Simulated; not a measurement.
System: SnBr (charge 0, doublet). SMILES: [Br][Sn]

Atoms: Sn1, Br2. Bonds: Sn1-Br2.

Optimised bond lengths (Å) and angles (degrees) at several levels: HF/def2-TZVP with the program; r2SCAN/def2-TZVP with the program; B3LYP-D3(BJ)/def2-TZVP with the program; wB97X-V/def2-TZVP with the program; MP2/def2-TZVP with the program.

| coordinate | HF/def2-TZVP | r2SCAN/def2-TZVP | B3LYP-D3(BJ)/def2-TZVP | wB97X-V/def2-TZVP | MP2/def2-TZVP |
|---|---|---|---|---|---|
| Sn1-Br2 | 2.542 | 2.520 | 2.546 | 2.509 | 2.532 |
